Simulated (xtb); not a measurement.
Cl₃Hf (SMILES [Cl][Hf+]([Cl])[Cl]), charge +1, singlet, at a GFN2-xTB geometry (such geometries of metal compounds can be far from the true shape) (the multiplicity is a formal guess), atoms displaced at random by about 0.06 Å a coordinate; GFN2-xTB (xtb).

This input is right and runs as meant.

xtb was given this input:
```
$ xtb mol.xyz --gfn 2 --chrg 1 --uhf 0 --ohess --json

# file mol.xyz
4

Hf     0.06037092     0.25805627     0.26888787
Cl     1.75778970    -0.75192424    -0.69769086
Cl    -0.99376729    -1.25363712     1.49943040
Cl    -1.23248984     0.69178611    -1.44924332
```

It converges to -14.79961 Eh.

Edit:
```diff
-$ xtb mol.xyz --gfn 2 --chrg 1 --uhf 0 --ohess --json
+$ xtb mol.xyz --gfn 3 --chrg 1 --uhf 0 --ohess --json
```

**Question.** What happens when this is run?

**Answer.** --gfn 3 names no method. The program accepts it and gives the same energy as the correct input, -14.79961 Eh, so here the slip does no harm.

Edit:
```diff
-$ xtb mol.xyz --gfn 2 --chrg 1 --uhf 0 --ohess --json
+$ xtb mol.xyz --gfn 2 --chrg 1 --uhf 0 --ohess --optimise --json
```

**Question.** What happens when this is run?

**Answer.** An option is misspelt. The program ignores the option; the run is otherwise unchanged.

Edit:
```diff
-$ xtb mol.xyz --gfn 2 --chrg 1 --uhf 0 --ohess --json
+$ xtb mol.xyz --gfn 2 --chrg 1 --uhf 0 --ohess --alpb dmo --json
```

**Question.** Predict the outcome of the edited job.

**Answer.** The solvent name is misspelt. The program stops before any SCF cycle: `-1- solv_model_loadInternalParam: solvent: 'dmo' is not parametrized`.
